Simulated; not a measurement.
Species: Cs V. Configuration: [Kr] 4d10 5s2 5p3. Method: scalar-relativistic Kohn-Sham, r2SCAN, spin-polarised, spherical densities, finite nucleus; open shells are filled with parallel spins first (spin-orbit coupling, left out, can overturn this in heavy ions); meta-GGA in the generalised Kohn-Sham scheme; Fermi nuclear charge, rms radius 4.8041 fm; computed with a radial shooting solver on a logarithmic mesh with Libxc functionals.

Normalised radial functions P(r) = r R(r), r in bohr:

| r | 4d up | 4d down | 5s down |
|---|---|---|---|
| 0.001208 | 0.0000 | 0.0000 | 0.0357 |
| 0.001384 | 0.0000 | 0.0000 | 0.0400 |
| 0.001598 | 0.0000 | 0.0000 | 0.0451 |
| 0.001831 | 0.0000 | 0.0000 | 0.0504 |
| 0.002097 | 0.0000 | 0.0000 | 0.0561 |
| 0.002422 | 0.0000 | 0.0000 | 0.0628 |
| 0.002775 | 0.0001 | 0.0001 | 0.0696 |
| 0.003179 | 0.0001 | 0.0001 | 0.0769 |
| 0.003672 | 0.0001 | 0.0001 | 0.0851 |
| 0.004207 | 0.0002 | 0.0002 | 0.0932 |
| 0.004858 | 0.0003 | 0.0003 | 0.1020 |
| 0.005566 | 0.0005 | 0.0005 | 0.1104 |
| 0.006377 | 0.0007 | 0.0007 | 0.1186 |
| 0.007364 | 0.0010 | 0.0010 | 0.1267 |
| 0.008437 | 0.0015 | 0.0015 | 0.1333 |
| 0.009666 | 0.0021 | 0.0021 | 0.1384 |
| 0.01116 | 0.0031 | 0.0031 | 0.1414 |
| 0.01279 | 0.0045 | 0.0045 | 0.1414 |
| 0.01477 | 0.0067 | 0.0067 | 0.1371 |
| 0.01692 | 0.0095 | 0.0096 | 0.1283 |
| 0.01939 | 0.0136 | 0.0136 | 0.1139 |
| 0.02239 | 0.0197 | 0.0197 | 0.0916 |
| 0.02565 | 0.0277 | 0.0278 | 0.0635 |
| 0.02963 | 0.0395 | 0.0396 | 0.0261 |
| 0.03394 | 0.0548 | 0.0549 | -0.0159 |
| 0.03889 | 0.0752 | 0.0754 | -0.0626 |
| 0.04491 | 0.1038 | 0.1040 | -0.1142 |
| 0.05145 | 0.1388 | 0.1392 | -0.1606 |
| 0.05895 | 0.1828 | 0.1833 | -0.1994 |
| 0.06808 | 0.2403 | 0.2409 | -0.2249 |
| 0.07799 | 0.3047 | 0.3055 | -0.2274 |
| 0.09007 | 0.3822 | 0.3832 | -0.2007 |
| 0.1032 | 0.4606 | 0.4619 | -0.1445 |
| 0.1182 | 0.5384 | 0.5399 | -0.0596 |
| 0.1365 | 0.6104 | 0.6121 | 0.0533 |
| 0.1564 | 0.6568 | 0.6585 | 0.1668 |
| 0.1792 | 0.6687 | 0.6704 | 0.2661 |
| 0.207 | 0.6287 | 0.6303 | 0.3299 |
| 0.2371 | 0.5292 | 0.5305 | 0.3291 |
| 0.2739 | 0.3523 | 0.3530 | 0.2502 |
| 0.3138 | 0.1215 | 0.1216 | 0.1054 |
| 0.3595 | -0.1563 | -0.1569 | -0.0850 |
| 0.4151 | -0.4745 | -0.4759 | -0.2937 |
| 0.4756 | -0.7623 | -0.7644 | -0.4461 |
| 0.5493 | -1.0126 | -1.0153 | -0.5085 |
| 0.6293 | -1.1638 | -1.1673 | -0.4440 |
| 0.721 | -1.2138 | -1.2180 | -0.2589 |
| 0.8327 | -1.1584 | -1.1627 | 0.0342 |
| 0.954 | -1.0238 | -1.0271 | 0.3455 |
| 1.093 | -0.8399 | -0.8404 | 0.6275 |
| 1.262 | -0.6280 | -0.6247 | 0.8395 |
| 1.446 | -0.4419 | -0.4346 | 0.9280 |
| 1.67 | -0.2804 | -0.2688 | 0.8985 |
| 1.913 | -0.1660 | -0.1546 | 0.7756 |
| 2.192 | -0.0884 | -0.0808 | 0.5999 |
| 2.532 | -0.0399 | -0.0362 | 0.4048 |
| 2.9 | -0.0165 | -0.0149 | 0.2467 |
| 3.323 | -0.0058 | -0.0054 | 0.1320 |
| 3.838 | -0.0016 | -0.0016 | 0.0581 |
| 4.397 | -0.0004 | -0.0004 | 0.0226 |
| 5.078 | -0.0001 | -0.0001 | 0.0068 |
| 5.818 | 0.0000 | 0.0000 | 0.0018 |

4d up: eigenvalue -118.91 eV, 1 radial node at r = 0.334 bohr, <r> = 0.834 bohr, 90 % of the charge inside 1.26 bohr. 4d down: eigenvalue -118.35 eV, 1 radial node at r = 0.334 bohr, <r> = 0.829 bohr, 90 % of the charge inside 1.25 bohr. 5s down: eigenvalue -63.999 eV, 4 radial nodes at r = 0.0323, 0.128, 0.339, 0.820 bohr, <r> = 1.64 bohr, 90 % of the charge inside 2.34 bohr.

Cost: the calculation behind this took 0.25 s of wall time on one thread of Arm Neoverse N1. The host was shared with other jobs.
